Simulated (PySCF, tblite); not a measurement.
Isomers of C2H12OSi3. Method: GFN2-xTB as coded in tblite; computed harmonic values from a numerical Hessian at the method's own geometry, unscaled. Errors from tens to a few hundred cm⁻¹ against measured bands are possible. Modes of hydrogen on silicon can be 10 to 20 % off. One conformer each.

Electronic energies: PBE0/pcSseg-1 single points on the GFN2-xTB geometries (PySCF, gas phase).

```json
{"SMILES": "CCO[SiH]([SiH3])[SiH3]", "electronic energy, lowest = 0 (kcal/mol)": "32.5"}
{"SMILES": "[SiH3]OCC([SiH3])[SiH3]", "electronic energy, lowest = 0 (kcal/mol)": "38.8"}
{"SMILES": "[SiH3]CC[SiH2]O[SiH3]", "electronic energy, lowest = 0 (kcal/mol)": "0.0"}
```

Task: How do GFN2-xTB zero-point energies change the relative energies?

Result: 
```json
{"SMILES": "[SiH3]CC[SiH2]O[SiH3]", "ZPE (kcal/mol)": "77.2", "of it from modes above 1550 cm⁻¹": "42.7", "electronic (kcal/mol)": "0.0", "with ZPE, lowest = 0 (kcal/mol)": "0.0", "lowest mode (cm⁻¹)": "7i", "rings": "0"}
{"SMILES": "CCO[SiH]([SiH3])[SiH3]", "ZPE (kcal/mol)": "78.4", "of it from modes above 1550 cm⁻¹": "43.2", "electronic (kcal/mol)": "32.5", "with ZPE, lowest = 0 (kcal/mol)": "33.7", "lowest mode (cm⁻¹)": "11i", "rings": "0"}
{"SMILES": "[SiH3]OCC([SiH3])[SiH3]", "ZPE (kcal/mol)": "76.0", "of it from modes above 1550 cm⁻¹": "41.5", "electronic (kcal/mol)": "38.8", "with ZPE, lowest = 0 (kcal/mol)": "37.6", "lowest mode (cm⁻¹)": "38", "rings": "0"}
```

The zero-point energies span 2.4 kcal/mol, from `[SiH3]OCC([SiH3])[SiH3]` to `CCO[SiH]([SiH3])[SiH3]`. Slightly imaginary modes are left out of the zero-point energy: `[SiH3]CC[SiH2]O[SiH3]` 6.5i cm⁻¹ and `CCO[SiH]([SiH3])[SiH3]` 10.9i cm⁻¹. The order is unchanged.

Task: And how do the electronic energies of GFN2-xTB itself compare?

Result: `[SiH3]CC[SiH2]O[SiH3]` 0.0; `CCO[SiH]([SiH3])[SiH3]` 49.3; `[SiH3]OCC([SiH3])[SiH3]` 35.3 kcal/mol, lowest = 0. Against the energies above, taken from the same isomer `[SiH3]CC[SiH2]O[SiH3]`, the largest difference is 16.8 kcal/mol.

Wall time of the runs with 18 atoms in the input: PBE0/pcSseg-1 NMR shielding in PySCF (3 runs), 51 to 66 s each. They ran on one thread of Arm Neoverse N1. The times give a sense of scale. The hosts were shared, so the times are rough.
